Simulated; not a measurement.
BiC8⁺, relaxed as a singlet with RKS PBE-D4/def2-SVP, starting from the GFN1-xTB geometry. Force threshold 0.02 eV/Å.

In the def2 sets Bi takes a core potential; there is no spin–orbit coupling. The restricted singlet is unstable towards broken spin symmetry at other levels; at PBE-D4/def2-SVP this wasn't settled. Another isomer (singlet) lies 0.96 eV lower at PBE0-D4/def2-TZVP; other spin states weren't run for this one.

Start:

Cartesian coordinates in Å:
```
Bi -0.968 -1.055 -2.596
C 0.447 0.426 -1.915
C -1.183 -1.222 0.699
C -0.633 -0.626 1.800
C 1.038 1.111 1.358
C 1.382 1.446 0.210
C 0.213 0.263 2.009
C -1.346 -1.416 -0.502
C 1.050 1.072 -1.064
```

```json
{"step": "1", "energy (eV)": "-14102.9415", "largest force component (eV/Å)": "2.021", "SCF passes": "57"}
{"step": "2", "energy (eV)": "-14103.1385", "largest force component (eV/Å)": "0.513", "SCF passes": "33"}
{"step": "3", "energy (eV)": "-14103.1633", "largest force component (eV/Å)": "0.378", "SCF passes": "25"}
{"step": "4", "energy (eV)": "-14103.2015", "largest force component (eV/Å)": "0.450", "SCF passes": "27"}
{"step": "5", "energy (eV)": "-14103.2160", "largest force component (eV/Å)": "0.298", "SCF passes": "25"}
{"step": "6", "energy (eV)": "-14103.2205", "largest force component (eV/Å)": "0.130", "SCF passes": "25"}
{"step": "7", "energy (eV)": "-14103.2221", "largest force component (eV/Å)": "0.046", "SCF passes": "24"}
{"step": "8", "energy (eV)": "-14103.2224", "largest force component (eV/Å)": "0.030", "SCF passes": "26"}
{"step": "9", "energy (eV)": "-14103.2226", "largest force component (eV/Å)": "0.015", "SCF passes": "25"}
```

Force components are those of the run's own axes.

End:

```
atom    x (Å)    y (Å)    z (Å)
 Bi1  -0.9786  -1.0718  -2.6315
  C2   0.5902   0.3454  -1.9788
  C3  -1.1747  -1.1905   0.6983
  C4  -0.4863  -0.7208   1.7722
  C5   1.0736   1.1167   1.4064
  C6   1.2263   1.5318   0.2186
  C7   0.2151   0.2951   2.0593
  C8  -1.5136  -1.3573  -0.5040
  C9   1.0478   1.0514  -1.0405
```

By distances, no bond broke or formed. The bond that changes most is Bi1–C2, from 2.16 to 2.21 Å (atoms count from 1).

No frequencies were taken in this run, so the end may be a saddle point.

It took 11 s on 4 threads of Arm Neoverse V2 on a shared host.
